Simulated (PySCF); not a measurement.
PySCF input for C4H2BrCl, SMILES C#C/C(Br)=C\Cl, PBE/def2-TZVP. Geometry optimised at ωB97X-D3(BJ)/def2-SVP. The structure was generated by enumeration; whether it is a known compound was not checked.

```python
import numpy as np
from pyscf import gto, scf, dft, lo
from pyscf.data import radii
from pyscf.prop.polarizability import rks as pol

mol = gto.M(
    atom='''
    C     2.65894329    0.74654893   -0.00000000
    C     1.48338450    0.46211113    0.00000000
    C     0.09881855    0.10805656    0.00000000
    Br   -0.29038609   -1.74193795    0.00000000
    C    -0.91906488    0.98045577   -0.00000001
    Cl   -0.67714025    2.67787255    0.00000000
    H     3.70355044    1.00598903    0.00000000
    H    -1.96114173    0.65497150   -0.00000000
    ''',
    basis='def2-TZVP',
    charge=0,
    spin=0,
    symmetry=True,
    max_memory=1600,
    verbose=4,
)
mf = dft.RKS(mol, xc='pbe').density_fit(auxbasis='def2-universal-jkfit')
mf.grids.level = 3
mf.conv_tol = 1e-10
mf.max_cycle = 100
mf.kernel()
mf.analyze()

dm = mf.make_rdm1()
dma, dmb = (dm[0], dm[1]) if dm.ndim == 3 else (dm / 2, dm / 2)
S, Zs, sl = mol.intor('int1e_ovlp'), mol.atom_charges(), mol.aoslice_by_atom()[:, 2:]
def atom_sum(d, blocks=sl):
    return np.array([d[p0:p1].sum() for p0, p1 in blocks])
pop = {'Mulliken': (atom_sum(np.diag(dma @ S)), atom_sum(np.diag(dmb @ S)))}
for name, c in (('lowdin', lo.orth_ao(mol, 'lowdin', pre_orth_ao=None)), ('meta_lowdin', lo.orth_ao(mol, 'meta_lowdin'))):
    c = S @ c
    pop[name] = (atom_sum(np.diag(c.T @ dma @ c)), atom_sum(np.diag(c.T @ dmb @ c)))
orbo = mf.mo_coeff[:, mf.mo_occ > 0]
c = S @ lo.vec_lowdin(lo.iao.iao(mol, orbo), S)
ref = lo.iao.reference_mol(mol).aoslice_by_atom()[:, 2:]
pop['IAO'] = (atom_sum(np.diag(c.T @ dma @ c), ref), atom_sum(np.diag(c.T @ dmb @ c), ref))
for name, (a, b) in pop.items():
    print(name, 'charges', (Zs - a - b).round(4), 'spin', (a - b).round(4))
PS, RS = (dma + dmb) @ S, (dma - dmb) @ S
mayer = np.array([[(PS[a:b, c:d] * PS[c:d, a:b].T + RS[a:b, c:d] * RS[c:d, a:b].T).sum() for c, d in sl] for a, b in sl])
c = S @ lo.orth_ao(mol, 'lowdin', pre_orth_ao=None)
wa, wb = c.T @ dma @ c, c.T @ dmb @ c
wiberg = np.array([[2 * (wa[a:b, e:f]**2 + wb[a:b, e:f]**2).sum() for e, f in sl] for a, b in sl])
for i in range(mol.natm):
    for j in range(i):
        if max(mayer[i, j], wiberg[i, j]) > 0.1:
            print(f'bond order {mol.atom_symbol(j)}{j + 1}-{mol.atom_symbol(i)}{i + 1}: Mayer {mayer[i, j]:.3f}, Wiberg (Lowdin) {wiberg[i, j]:.3f}')
# multipoles about the centre of nuclear charge
Zn = np.array([gto.charge(mol.atom_pure_symbol(i)) for i in range(mol.natm)])
O = Zn @ mol.atom_coords() / Zn.sum()
R = mol.atom_coords() - O
with mol.with_common_orig(O):
    r, rr = mol.intor('int1e_r'), mol.intor('int1e_rr').reshape(3, 3, mol.nao, mol.nao)
dip = (Zs @ R - np.einsum('xij,ij->x', r, dma + dmb)) * 2.541746473
q2 = np.einsum('a,ax,ay->xy', Zs, R, R) - np.einsum('xyij,ij->xy', rr, dma + dmb)
quad = (1.5 * q2 - 0.5 * np.trace(q2) * np.eye(3)) * 1.3450342
print('dipole / D', dip.round(4), 'traceless quadrupole (Buckingham) / D A', quad.round(4))
# charges fitted to the electrostatic potential on shells of 1.4 to 2.0 van der Waals radii
rv = radii.VDW[Zn]
leb = dft.LebedevGrid.MakeAngularGrid(50)[:, :3]
pts = np.vstack([p for s in (1.4, 1.6, 1.8, 2.0) for i in range(mol.natm) for p in [mol.atom_coord(i) + s * rv[i] * leb]
                 for p in [p[(np.linalg.norm(p[:, None] - mol.atom_coords(), axis=2) >= s * rv - 1e-6).all(1)]]])
A = 1 / np.linalg.norm(pts[:, None] - mol.atom_coords(), axis=2)
V = A @ Zs - np.hstack([np.einsum('gij,ij->g', mol.intor('int1e_grids', grids=p), dma + dmb) for p in np.array_split(pts, 40)])
n = mol.natm
esp = np.linalg.solve(np.block([[A.T @ A, np.ones((n, 1))], [np.ones((1, n)), np.zeros((1, 1))]]), np.r_[A.T @ V, mol.charge])[:n]
print('ESP charges', esp.round(4))
p = pol.Polarizability(mf)
p.max_cycle_cphf = 60
try:
    alpha = p.polarizability()
except RuntimeError as err:
    print('polarisability failed:', err)
```

Program output:

```
PySCF version 2.14.0

[INPUT] verbose = 4
[INPUT] num. atoms = 8
[INPUT] num. electrons = 78
[INPUT] charge = 0
[INPUT] spin (= nelec alpha-beta = 2S) = 0
[INPUT] symmetry True subgroup None
[INPUT] Mole.unit = angstrom
[INPUT] Symbol           X                Y                Z      unit          X                Y                Z       unit  Magmom
[INPUT]  1 C      2.658943290000   0.746548930000   0.000000000000 AA    5.024674598850   1.410773016287   0.000000000000 Bohr   0.0
[INPUT]  2 C      1.483384500000   0.462111130000   0.000000000000 AA    2.803190442425   0.873263474813   0.000000000000 Bohr   0.0
[INPUT]  3 C      0.098818550000   0.108056560000   0.000000000000 AA    0.186739995527   0.204197304363   0.000000000000 Bohr   0.0
[INPUT]  4 Br    -0.290386090000  -1.741937950000   0.000000000000 AA   -0.548750180483  -3.291785651486   0.000000000000 Bohr   0.0
[INPUT]  5 C     -0.919064880000   0.980455770000  -0.000000010000 AA   -1.736780913906   1.852792882550  -0.000000018897 Bohr   0.0
[INPUT]  6 Cl    -0.677140250000   2.677872550000   0.000000000000 AA   -1.279609620420   5.060445715991   0.000000000000 Bohr   0.0
[INPUT]  7 H      3.703550440000   1.005989030000   0.000000000000 AA    6.998696020112   1.901043751017   0.000000000000 Bohr   0.0
[INPUT]  8 H     -1.961141730000   0.654971500000   0.000000000000 AA   -3.706020761156   1.237716754396   0.000000000000 Bohr   0.0

nuclear repulsion = 412.018437670982
point group symmetry = Cs
symmetry origin: [ 1.69590805e-09 -7.26817674e-10 -1.45363548e-09]
symmetry axis x: [ 1.00000000e+00 -1.59829489e-09  6.19193196e-10]
symmetry axis y: [-1.59829489e-09 -1.00000000e+00  2.45100361e-10]
symmetry axis z: [-6.19193195e-10  2.45100353e-10  1.00000000e+00]
num. orbitals of irrep A' = 151
num. orbitals of irrep A" = 70
number of shells = 81
number of NR pGTOs = 366
number of NR cGTOs = 221
basis = def2-TZVP
ecp = {}


[settings echo left out]
init E= -3186.81271368681
[...]
MO #193 (A" #64), energy= 3.78618430300367 occ= 0
MO #194 (A" #65), energy= 3.88721438809618 occ= 0
MO #195 (A' #130), energy= 3.91525196546363 occ= 0
MO #196 (A' #131), energy= 3.9651150741507 occ= 0
MO #197 (A' #132), energy= 3.99006965891787 occ= 0
MO #198 (A" #66), energy= 4.05375528985076 occ= 0
MO #199 (A' #133), energy= 4.10693057342476 occ= 0
MO #200 (A" #67), energy= 4.22546125579807 occ= 0
MO #201 (A' #134), energy= 4.24162620360936 occ= 0
MO #202 (A' #135), energy= 4.26504665908305 occ= 0
MO #203 (A" #68), energy= 4.31050074199566 occ= 0
MO #204 (A' #136), energy= 4.33280200849169 occ= 0
MO #205 (A' #137), energy= 4.50799546274501 occ= 0
MO #206 (A' #138), energy= 4.56098461177925 occ= 0
MO #207 (A' #139), energy= 4.66961651008623 occ= 0
MO #208 (A" #69), energy= 4.8185398387412 occ= 0
MO #209 (A' #140), energy= 4.84863047265695 occ= 0
MO #210 (A' #141), energy= 4.91889602228666 occ= 0
MO #211 (A' #142), energy= 5.08199261333399 occ= 0
MO #212 (A' #143), energy= 5.41387487596781 occ= 0
MO #213 (A' #144), energy= 7.53482162587247 occ= 0
MO #214 (A" #70), energy= 10.519533339385 occ= 0
MO #215 (A' #145), energy= 10.5818772335625 occ= 0
MO #216 (A' #146), energy= 11.0883814052498 occ= 0
MO #217 (A' #147), energy= 21.8361211309952 occ= 0
MO #218 (A' #148), energy= 22.2400324389728 occ= 0
MO #219 (A' #149), energy= 22.5071087429664 occ= 0
MO #220 (A' #150), energy= 23.1921743163093 occ= 0
MO #221 (A' #151), energy= 25.4709058433631 occ= 0
 ** Mulliken pop on meta-lowdin orthogonal AOs  **
 ** Mulliken pop  **
pop of  0 C 1s            1.99985
pop of  0 C 2s            1.01275
pop of  0 C 3s            0.00625
pop of  0 C 4s            0.00070
pop of  0 C 5s            0.00015
pop of  0 C 2px           1.13426
pop of  0 C 2py           0.99884
pop of  0 C 2pz           0.99332
pop of  0 C 3px           0.00546
pop of  0 C 3py           0.00078
pop of  0 C 3pz           0.00144
pop of  0 C 4px           0.00187
pop of  0 C 4py           0.00069
pop of  0 C 4pz           0.00047
pop of  0 C 3dxy          0.00067
pop of  0 C 3dyz          0.00001
pop of  0 C 3dz^2         0.00081
pop of  0 C 3dxz          0.00016
pop of  0 C 3dx2-y2       0.00198
pop of  0 C 4dxy          0.00027
pop of  0 C 4dyz          0.00002
pop of  0 C 4dz^2         0.00002
pop of  0 C 4dxz          0.00029
pop of  0 C 4dx2-y2       0.00011
pop of  0 C 4f-3          0.00108
pop of  0 C 4f-2          0.00005
pop of  0 C 4f-1          0.00009
pop of  0 C 4f+0          0.00013
pop of  0 C 4f+1          0.00117
pop of  0 C 4f+2          0.00017
pop of  0 C 4f+3          0.00130
pop of  1 C 1s            1.99984
pop of  1 C 2s            0.93661
pop of  1 C 3s            0.00672
pop of  1 C 4s            0.00075
pop of  1 C 5s            0.00020
pop of  1 C 2px           1.06591
pop of  1 C 2py           1.00077
pop of  1 C 2pz           1.00081
pop of  1 C 3px           0.00511
pop of  1 C 3py           0.00290
pop of  1 C 3pz           0.00088
pop of  1 C 4px           0.00146
pop of  1 C 4py           0.00046
pop of  1 C 4pz           0.00015
pop of  1 C 3dxy          0.00077
pop of  1 C 3dyz          0.00011
pop of  1 C 3dz^2         0.00093
pop of  1 C 3dxz          0.00056
pop of  1 C 3dx2-y2       0.00187
pop of  1 C 4dxy          0.00050
pop of  1 C 4dyz          0.00007
pop of  1 C 4dz^2         0.00005
pop of  1 C 4dxz          0.00026
pop of  1 C 4dx2-y2       0.00018
pop of  1 C 4f-3          0.00106
pop of  1 C 4f-2          0.00010
pop of  1 C 4f-1          0.00011
pop of  1 C 4f+0          0.00024
pop of  1 C 4f+1          0.00106
pop of  1 C 4f+2          0.00031
pop of  1 C 4f+3          0.00127
pop of  2 C 1s            1.99986
pop of  2 C 2s            0.97247
pop of  2 C 3s            0.00444
pop of  2 C 4s            0.00161
pop of  2 C 5s            0.00018
pop of  2 C 2px           1.02692
pop of  2 C 2py           0.92065
pop of  2 C 2pz           1.08796
pop of  2 C 3px           0.00440
pop of  2 C 3py           0.00439
pop of  2 C 3pz           0.00111
pop of  2 C 4px           0.00197
pop of  2 C 4py           0.00158
pop of  2 C 4pz           0.00019
pop of  2 C 3dxy          0.00221
pop of  2 C 3dyz          0.00180
pop of  2 C 3dz^2         0.00281
pop of  2 C 3dxz          0.00085
pop of  2 C 3dx2-y2       0.00165
pop of  2 C 4dxy          0.00020
pop of  2 C 4dyz          0.00018
pop of  2 C 4dz^2         0.00019
pop of  2 C 4dxz          0.00008
pop of  2 C 4dx2-y2       0.00049
pop of  2 C 4f-3          0.00086
pop of  2 C 4f-2          0.00004
pop of  2 C 4f-1          0.00070
pop of  2 C 4f+0          0.00064
pop of  2 C 4f+1          0.00066
pop of  2 C 4f+2          0.00004
pop of  2 C 4f+3          0.00052
pop of  3 Br 1s           1.99997
pop of  3 Br 2s           1.99923
pop of  3 Br 3s           1.99776
pop of  3 Br 4s           1.91913
pop of  3 Br 5s           0.00285
pop of  3 Br 6s           0.00183
pop of  3 Br 2px          1.99998
pop of  3 Br 2py          1.99998
pop of  3 Br 2pz          1.99998
pop of  3 Br 3px          1.99975
pop of  3 Br 3py          1.99959
pop of  3 Br 3pz          1.99975
pop of  3 Br 4px          1.92931
pop of  3 Br 4py          1.17754
pop of  3 Br 4pz          1.93501
pop of  3 Br 5px          0.00232
pop of  3 Br 5py          0.00460
pop of  3 Br 5pz          0.00131
pop of  3 Br 6px          0.00022
pop of  3 Br 6py          0.00048
pop of  3 Br 6pz          0.00017
pop of  3 Br 3dxy         1.99986
pop of  3 Br 3dyz         1.99987
pop of  3 Br 3dz^2        1.99988
pop of  3 Br 3dxz         1.99990
pop of  3 Br 3dx2-y2      1.99986
pop of  3 Br 4dxy         0.00174
pop of  3 Br 4dyz         0.00433
pop of  3 Br 4dz^2        0.00160
pop of  3 Br 4dxz         0.00030
pop of  3 Br 4dx2-y2      0.00379
pop of  3 Br 5dxy         0.00058
pop of  3 Br 5dyz         0.00008
pop of  3 Br 5dz^2        0.00004
pop of  3 Br 5dxz         0.00006
pop of  3 Br 5dx2-y2      0.00016
pop of  3 Br 6dxy         0.00003
pop of  3 Br 6dyz         0.00001
pop of  3 Br 6dz^2        0.00002
pop of  3 Br 6dxz         0.00001
pop of  3 Br 6dx2-y2      0.00003
pop of  3 Br 4f-3         0.00040
pop of  3 Br 4f-2         0.00006
pop of  3 Br 4f-1         0.00028
pop of  3 Br 4f+0         0.00016
pop of  3 Br 4f+1         0.00004
pop of  3 Br 4f+2         0.00021
pop of  3 Br 4f+3         0.00033
pop of  4 C 1s            1.99986
pop of  4 C 2s            1.02650
pop of  4 C 3s            0.00508
pop of  4 C 4s            0.00092
pop of  4 C 5s            0.00007
pop of  4 C 2px           1.11464
pop of  4 C 2py           0.89003
pop of  4 C 2pz           1.05826
pop of  4 C 3px           0.00481
pop of  4 C 3py           0.00712
pop of  4 C 3pz           0.00205
pop of  4 C 4px           0.00098
pop of  4 C 4py           0.00110
pop of  4 C 4pz           0.00013
pop of  4 C 3dxy          0.00296
pop of  4 C 3dyz          0.00208
pop of  4 C 3dz^2         0.00287
pop of  4 C 3dxz          0.00050
pop of  4 C 3dx2-y2       0.00193
pop of  4 C 4dxy          0.00013
pop of  4 C 4dyz          0.00014
pop of  4 C 4dz^2         0.00015
pop of  4 C 4dxz          0.00007
pop of  4 C 4dx2-y2       0.00056
pop of  4 C 4f-3          0.00122
pop of  4 C 4f-2          0.00001
pop of  4 C 4f-1          0.00074
pop of  4 C 4f+0          0.00059
pop of  4 C 4f+1          0.00077
pop of  4 C 4f+2          0.00010
pop of  4 C 4f+3          0.00045
pop of  5 Cl 1s           1.99999
pop of  5 Cl 2s           1.99963
pop of  5 Cl 3s           1.85727
pop of  5 Cl 4s           0.00346
pop of  5 Cl 5s           0.00022
pop of  5 Cl 2px          1.99990
pop of  5 Cl 2py          1.99986
pop of  5 Cl 2pz          1.99990
pop of  5 Cl 3px          1.95144
pop of  5 Cl 3py          1.24798
pop of  5 Cl 3pz          1.89295
pop of  5 Cl 4px          0.00273
pop of  5 Cl 4py          0.00565
pop of  5 Cl 4pz          0.00174
pop of  5 Cl 5px          0.00013
pop of  5 Cl 5py          0.00042
pop of  5 Cl 5pz          0.00015
pop of  5 Cl 6px          0.00015
pop of  5 Cl 6py          0.00006
pop of  5 Cl 6pz          0.00005
pop of  5 Cl 3dxy         0.00249
pop of  5 Cl 3dyz         0.00674
pop of  5 Cl 3dz^2        0.00256
pop of  5 Cl 3dxz         0.00016
pop of  5 Cl 3dx2-y2      0.00707
pop of  5 Cl 4dxy         0.00043
pop of  5 Cl 4dyz         0.00005
pop of  5 Cl 4dz^2        0.00001
pop of  5 Cl 4dxz         0.00001
pop of  5 Cl 4dx2-y2      0.00008
pop of  5 Cl 4f-3         0.00038
pop of  5 Cl 4f-2         0.00002
pop of  5 Cl 4f-1         0.00025
pop of  5 Cl 4f+0         0.00010
pop of  5 Cl 4f+1         0.00002
pop of  5 Cl 4f+2         0.00017
pop of  5 Cl 4f+3         0.00023
pop of  6 H 1s            0.80593
pop of  6 H 2s            0.00697
pop of  6 H 3s            0.00413
pop of  6 H 2px           0.00102
pop of  6 H 2py           0.00021
pop of  6 H 2pz           0.00019
pop of  7 H 1s            0.83647
pop of  7 H 2s            0.00605
pop of  7 H 3s            0.00339
pop of  7 H 2px           0.00073
pop of  7 H 2py           0.00029
pop of  7 H 2pz           0.00021
 [note: PySCF takes these on meta-Lowdin orbitals]
 ** Mulliken atomic charges  **
charge of    0C =     -0.16516
charge of    1C =     -0.03203
charge of    2C =     -0.04162
charge of    3Br =      0.01563
charge of    4C =     -0.12681
charge of    5Cl =      0.01558
charge of    6H =      0.18155
charge of    7H =      0.15287
Dipole moment(X, Y, Z, Debye):  0.21600,  0.23314,  0.00000
Mulliken charges [-0.1023  0.0692 -0.1145 -0.0365 -0.1094 -0.0357  0.1738  0.1554] spin [0. 0. 0. 0. 0. 0. 0. 0.]
lowdin charges [-0.0503 -0.1128 -0.4579  0.3884 -0.4685  0.4305  0.1345  0.1361] spin [0. 0. 0. 0. 0. 0. 0. 0.]
meta_lowdin charges [-0.1652 -0.032  -0.0416  0.0156 -0.1268  0.0156  0.1816  0.1529] spin [0. 0. 0. 0. 0. 0. 0. 0.]
IAO charges [-0.1924 -0.0268 -0.0915  0.0554 -0.1772  0.0385  0.2105  0.1835] spin [0. 0. 0. 0. 0. 0. 0. 0.]
bond order C1-C2: Mayer 2.590, Wiberg (Lowdin) 2.857
bond order C1-C3: Mayer -0.054, Wiberg (Lowdin) 0.290
bond order C2-C3: Mayer 1.193, Wiberg (Lowdin) 1.339
bond order C2-Br4: Mayer -0.058, Wiberg (Lowdin) 0.174
bond order C3-Br4: Mayer 1.094, Wiberg (Lowdin) 1.551
bond order C2-C5: Mayer -0.025, Wiberg (Lowdin) 0.257
bond order C3-C5: Mayer 1.764, Wiberg (Lowdin) 1.922
bond order Br4-C5: Mayer 0.093, Wiberg (Lowdin) 0.254
bond order C3-Cl6: Mayer 0.079, Wiberg (Lowdin) 0.231
bond order C5-Cl6: Mayer 1.185, Wiberg (Lowdin) 1.777
bond order C1-H7: Mayer 0.987, Wiberg (Lowdin) 0.913
bond order C2-H7: Mayer -0.016, Wiberg (Lowdin) 0.124
bond order C3-H8: Mayer -0.006, Wiberg (Lowdin) 0.115
bond order C5-H8: Mayer 0.925, Wiberg (Lowdin) 0.860
dipole / D [0.216  0.2331 0.    ] traceless quadrupole (Buckingham) / D A [[ 9.2699  3.0179 -0.    ]
 [ 3.0179 -3.4191 -0.    ]
 [-0.     -0.     -5.8507]]
ESP charges [-0.4896  0.204  -0.0489 -0.0248 -0.1432 -0.0062  0.3334  0.1753]
Isotropic polarizability 82.6745985091
Polarizability anisotropy 55.2540806401
```

The calculation finished and met its thresholds.

Cost: about 2.1 core-minutes (a rough figure).
